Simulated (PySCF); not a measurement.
Someone meant to run PySCF with CCSD/STO-3G on pentafluoroethane (C₂HF₅), singlet, at a GFN2-xTB geometry.

PySCF was given this input:
```python
from pyscf import gto, scf, cc

mol = gto.Mole()
mol.atom = '''
F 
C  1 1.340924
F  2 1.340924 1 108.005661
C  2 1.549371 1 109.719764 3 -119.564499
F  4 1.325331 2 112.828018 1 59.254784
F  4 1.334315 5 108.145251 2 -121.969905
F  4 1.334315 5 108.145251 6 -116.060190
H  2 1.101666 1 109.446012 3 119.077605
'''
mol.basis = 'sto-3g'
mol.verbose = 4
mol.build()

mf = scf.RHF(mol)
mf.kernel()

mycc = cc.CCSD(mf)
mycc.max_cycle = 3
mycc.kernel()
print('E(CCSD) = %.10f' % mycc.e_tot)
mf.analyze()
```

The last lines the program printed (the SCF and CCSD output comes earlier and is left out):

```
pop of  0 F 2s            1.87997
pop of  0 F 2px           1.30668
pop of  0 F 2py           1.96671
pop of  0 F 2pz           1.95224
pop of  1 C 1s            1.99986
pop of  1 C 2s            1.06845
pop of  1 C 2px           0.83704
pop of  1 C 2py           1.04106
pop of  1 C 2pz           0.87230
pop of  2 F 1s            1.99996
pop of  2 F 2s            1.87997
pop of  2 F 2px           1.89458
pop of  2 F 2py           1.96671
pop of  2 F 2pz           1.36433
pop of  3 C 1s            1.99990
pop of  3 C 2s            1.06483
pop of  3 C 2px           0.83355
pop of  3 C 2py           0.91705
pop of  3 C 2pz           0.85006
pop of  4 F 1s            1.99996
pop of  4 F 2s            1.87494
pop of  4 F 2px           1.89048
pop of  4 F 2py           1.49953
pop of  4 F 2pz           1.84270
pop of  5 F 1s            1.99996
pop of  5 F 2s            1.87859
pop of  5 F 2px           1.33473
pop of  5 F 2py           1.95537
pop of  5 F 2pz           1.94850
pop of  6 F 1s            1.99996
pop of  6 F 2s            1.87859
pop of  6 F 2px           1.89486
pop of  6 F 2py           1.95537
pop of  6 F 2pz           1.38837
pop of  7 H 1s            0.96290
 ** Mulliken atomic charges  **
charge of    0F =     -0.10555
charge of    1C =      0.18129
charge of    2F =     -0.10555
charge of    3C =      0.33461
charge of    4F =     -0.10760
charge of    5F =     -0.11715
charge of    6F =     -0.11715
charge of    7H =      0.03710
Dipole moment(X, Y, Z, Debye):  0.26320, -0.94235, -0.36231
```

Problem. Diagnose this run.

Solution. mycc.max_cycle is too small. CCSD stops unconverged after 3 cycles; it needs 10. The lines shown give no sign of this, since `mf.analyze()` describes the converged RHF reference. Mend: leave the default.
```diff
 mycc = cc.CCSD(mf)
-mycc.max_cycle = 3
 mycc.kernel()
```
The mended run converges to -565.79301 Eh.
